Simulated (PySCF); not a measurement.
**input.py for KSe**

File input.py (PySCF 2.14):

```python
from pyscf import gto, scf, mp

mol = gto.M(
    atom='K 0 0 0; Se 0 0 2.988',
    basis='def2-svp',
    charge=0,
    spin=1,
    symmetry=True,
    verbose=4,
)
mf = scf.UHF(mol)
mf = mf.newton()
mf.kernel()
mp.MP2(mf, frozen=14).kernel()
mf.dip_moment()
print('orbital energies (hartree):', [e[max(0, n-3):n+3].round(4) for e, n in zip(mf.mo_energy, mol.nelec)])
```

```bash
$ python input.py
```

It prints (some set-up lines and the per-cycle HOMO/LUMO lines with their warnings removed):

```
PySCF version 2.14.0

[INPUT] Symbol           X                Y                Z      unit          X                Y                Z       unit  Magmom
[INPUT]  1 K      0.000000000000   0.000000000000   0.000000000000 AA    0.000000000000   0.000000000000   0.000000000000 Bohr   0.0
[INPUT]  2 Se     0.000000000000   0.000000000000   2.988000000000 AA    0.000000000000   0.000000000000   5.646501660200 Bohr   0.0

nuclear repulsion = 114.407121236386
point group symmetry = Coov
symmetry origin: [0.         0.         3.62228408]
symmetry axis x: [1. 0. 0.]
symmetry axis y: [0. 1. 0.]
symmetry axis z: [0. 0. 1.]
num. orbitals of irrep A1 = 22
num. orbitals of irrep E1x = 12
num. orbitals of irrep E1y = 12
num. orbitals of irrep E2x = 5
num. orbitals of irrep E2y = 5
number of shells = 22
number of NR pGTOs = 125
number of NR cGTOs = 56
basis = def2-svp
ecp = {}
Freeze 0 electrons in irreps []
    53 free electrons in irreps A1 E1x E1y E2x E2y

******** <class 'pyscf.soscf.newton_ah.SecondOrderSymAdaptedUHF'> ********
method = SecondOrderSymAdaptedUHF
initial guess = minao
damping factor = 0
level_shift factor = 0
DIIS = <class 'pyscf.scf.diis.CDIIS'>
SCF conv_tol = 1e-09
SCF max_cycles = 50
number electrons alpha = 27  beta = 26
******** <class 'pyscf.scf.uhf_symm.SymAdaptedUHF'> Newton solver flags ********
SCF tol = 1e-09
conv_tol_grad = None
max. SCF cycles = 50
max_cycle_inner = 12
max_stepsize = 0.05
ah_start_tol = 1e+09
ah_level_shift = 0
ah_conv_tol = 1e-12
ah_lindep = 1e-14
ah_start_cycle = 1
ah_max_cycle = 40
ah_grad_trust_region = 2.5
kf_interval = 4
kf_trust_region = 5
canonicalization = True
Set conv_tol_grad to 3.16228e-05

Initial guess E= -2998.64000399342  |g|= 0.141335
macro= 0  E= -2998.65666374637  delta_E= -0.0166598  |g|= 0.141335  2 KF 6 JK
macro= 1  E= -2998.65728329569  delta_E= -0.000619549  |g|= 0.0390596  2 KF 5 JK
macro= 2  E= -2998.65728579866  delta_E= -2.50297e-06  |g|= 0.0221311  2 KF 5 JK
macro= 3  E= -2998.65729986972  delta_E= -1.40711e-05  |g|= 0.0231725  2 KF 5 JK
macro= 4  E= -2998.65727487691  delta_E= 2.49928e-05  |g|= 0.0206736  2 KF 5 JK
macro= 5  E= -2998.65729789771  delta_E= -2.30208e-05  |g|= 0.0231792  2 KF 5 JK
macro= 6  E= -2998.6572765887  delta_E= 2.1309e-05  |g|= 0.0207806  2 KF 5 JK
macro= 7  E= -2998.65729864787  delta_E= -2.20592e-05  |g|= 0.0232245  2 KF 5 JK
macro= 8  E= -2998.65727664506  delta_E= 2.20028e-05  |g|= 0.020706  2 KF 5 JK
macro= 9  E= -2998.65729983669  delta_E= -2.31916e-05  |g|= 0.0232344  2 KF 5 JK
macro= 10  E= -2998.65727627747  delta_E= 2.35592e-05  |g|= 0.0206556  2 KF 5 JK
macro= 11  E= -2998.65730104405  delta_E= -2.47666e-05  |g|= 0.0232507  2 KF 5 JK
macro= 12  E= -2998.65727585831  delta_E= 2.51857e-05  |g|= 0.0206111  2 KF 5 JK
macro= 13  E= -2998.65730223861  delta_E= -2.63803e-05  |g|= 0.0232582  2 KF 5 JK
macro= 14  E= -2998.65727547157  delta_E= 2.6767e-05  |g|= 0.0205623  2 KF 5 JK
macro= 15  E= -2998.65730342039  delta_E= -2.79488e-05  |g|= 0.0232569  2 KF 5 JK
macro= 16  E= -2998.65727511717  delta_E= 2.83032e-05  |g|= 0.0205083  2 KF 5 JK
macro= 17  E= -2998.65730459497  delta_E= -2.94778e-05  |g|= 0.023247  2 KF 5 JK
macro= 18  E= -2998.65727478353  delta_E= 2.98114e-05  |g|= 0.0204499  2 KF 5 JK
macro= 19  E= -2998.65730576866  delta_E= -3.09851e-05  |g|= 0.0232288  2 KF 5 JK
macro= 20  E= -2998.65727445883  delta_E= 3.13098e-05  |g|= 0.0203877  2 KF 5 JK
macro= 21  E= -2998.65730694734  delta_E= -3.24885e-05  |g|= 0.023202  2 KF 5 JK
macro= 22  E= -2998.65727413171  delta_E= 3.28156e-05  |g|= 0.0203224  2 KF 5 JK
macro= 23  E= -2998.65730813642  delta_E= -3.40047e-05  |g|= 0.023166  2 KF 5 JK
macro= 24  E= -2998.65727379011  delta_E= 3.43463e-05  |g|= 0.0202545  2 KF 5 JK
macro= 25  E= -2998.65730934101  delta_E= -3.55509e-05  |g|= 0.0231194  2 KF 5 JK
macro= 26  E= -2998.65727342013  delta_E= 3.59209e-05  |g|= 0.0201844  2 KF 5 JK
macro= 27  E= -2998.65731056626  delta_E= -3.71461e-05  |g|= 0.0230604  2 KF 5 JK
macro= 28  E= -2998.65727300467  delta_E= 3.75616e-05  |g|= 0.0201129  2 KF 5 JK
macro= 29  E= -2998.65731307109  delta_E= -4.00664e-05  |g|= 0.0229863  2 KF 5 JK
macro= 30  E= -2998.65727821069  delta_E= 3.48604e-05  |g|= 0.0212955  2 KF 5 JK
macro= 31  E= -2998.65731149419  delta_E= -3.32835e-05  |g|= 0.0247751  2 KF 5 JK
macro= 32  E= -2998.65727121843  delta_E= 4.02758e-05  |g|= 0.0199187  2 KF 5 JK
macro= 33  E= -2998.6573133812  delta_E= -4.21628e-05  |g|= 0.0229041  2 KF 5 JK
macro= 34  E= -2998.65727754074  delta_E= 3.58405e-05  |g|= 0.0213976  2 KF 5 JK
macro= 35  E= -2998.65731280497  delta_E= -3.52642e-05  |g|= 0.0246581  2 KF 5 JK
macro= 36  E= -2998.65727053847  delta_E= 4.22665e-05  |g|= 0.0198199  2 KF 5 JK
macro= 37  E= -2998.65731376168  delta_E= -4.32232e-05  |g|= 0.0227108  2 KF 5 JK
macro= 38  E= -2998.65727554396  delta_E= 3.82177e-05  |g|= 0.021517  2 KF 5 JK
macro= 39  E= -2998.65731402852  delta_E= -3.84846e-05  |g|= 0.0244959  2 KF 5 JK
macro= 40  E= -2998.6572698361  delta_E= 4.41924e-05  |g|= 0.0197439  2 KF 5 JK
macro= 41  E= -2998.6573141924  delta_E= -4.43563e-05  |g|= 0.022388  2 KF 5 JK
macro= 42  E= -2998.65727078044  delta_E= 4.3412e-05  |g|= 0.0217192  2 KF 5 JK
macro= 43  E= -2998.65731221399  delta_E= -4.14336e-05  |g|= 0.0242717  2 KF 5 JK
macro= 44  E= -2998.65726861154  delta_E= 4.36024e-05  |g|= 0.0214558  2 KF 5 JK
macro= 45  E= -2998.65731275684  delta_E= -4.41453e-05  |g|= 0.0246568  2 KF 5 JK
macro= 46  E= -2998.65726923055  delta_E= 4.35263e-05  |g|= 0.0214367  2 KF 5 JK
macro= 47  E= -2998.65731309984  delta_E= -4.38693e-05  |g|= 0.024794  2 KF 5 JK
macro= 48  E= -2998.65727021109  delta_E= 4.28888e-05  |g|= 0.0214282  2 KF 5 JK
macro= 49  E= -2998.65731341824  delta_E= -4.32072e-05  |g|= 0.024938  2 KF 5 JK
Canonicalize SCF orbitals
macro X = 50  E=-2998.65731341824  |g|= 0.024938  total 101 KF 302 JK
SCF not converged.
SCF energy = -2998.65731341824 after 50 cycles  <S^2> = 0.75627432  2S+1 = 2.0062645

WARN: Orbital degeneracy broken

******** <class 'pyscf.mp.ump2.UMP2'> ********
nocc = (np.int64(13), np.int64(12)), nmo = (42, 42)
frozen orbitals 14
Init E(MP2) = -0.258053380870555
cycle = 1  E_corr(MP2) = -0.258118653328874  dE = -6.52724583e-05  norm(t2) = 0.00179007
cycle = 2  E_corr(MP2) = -0.258122041567588  dE = -3.38823871e-06  norm(t2) = 1.90819e-05
cycle = 3  E_corr(MP2) = -0.258122048344228  dE = -6.77664058e-09  norm(t2) = 2.31645e-07
E(UMP2) = -2998.91543546658  E_corr = -0.258122048344228
E(SCS-UMP2) = -2998.89592606923  E_corr = -0.23861265099014
E_corr(same-spin) = -0.0820774696418466
E_corr(oppo-spin) = -0.176044578702382
Dipole moment(X, Y, Z, Debye):  0.00000,  0.00000, -11.18424
orbital energies (hartree): [array([-0.3036, -0.2628, -0.2587, -0.0085,  0.0588,  0.0672]), array([-0.6626, -0.2417, -0.2247, -0.0084,  0.0552,  0.059 ])]
```

In short: not converged: SCF after 50 cycles.

Wall time 6 s on one thread of a shared host.

The run did not converge; its numbers are not results.
